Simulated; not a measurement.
Family: H-ended zinc-blende III-V and SiC nanodots of 44 atoms. All species are isolated molecules in the gas phase. Each species was relaxed from one start; no search for lower structures was made at this level. In the def2 sets, heavy atoms carry core potentials.

Calculation: PBE-D3(BJ)/def2-SVP.

```json
[
 {"species": "InP (In22P22H42 nanodot)", "LUMO (eV)": "-2.82", "dipole moment (D)": "21.49", "HOMO–LUMO gap (eV)": "2.51"},
 {"species": "InSb (In22Sb22H42 nanodot)", "LUMO (eV)": "-3.37", "dipole moment (D)": "(withheld)", "HOMO–LUMO gap (eV)": "(withheld)"},
 {"species": "AlN (Al22N22H42 nanodot)", "LUMO (eV)": "(withheld)", "dipole moment (D)": "24.12", "HOMO–LUMO gap (eV)": "3.41"},
 {"species": "GaN", "LUMO (eV)": "-1.93", "dipole moment (D)": "22.75", "HOMO–LUMO gap (eV)": "(withheld)"},
 {"species": "InN (In22N22H42 nanodot)", "LUMO (eV)": "-3.03", "dipole moment (D)": "21.35", "HOMO–LUMO gap (eV)": "2.25"},
 {"species": "SiC (C22Si22H42 nanodot)", "LUMO (eV)": "-1.50", "dipole moment (D)": "2.64", "HOMO–LUMO gap (eV)": "4.37"}
]
```

**Question.** What belongs in the gaps?

**Answer.** 
- InSb (In22Sb22H42 nanodot), dipole moment (D): 16.62
- InSb (In22Sb22H42 nanodot), HOMO–LUMO gap (eV): 1.96
- AlN (Al22N22H42 nanodot), LUMO (eV): -2.00
- GaN, HOMO–LUMO gap (eV): 3.43
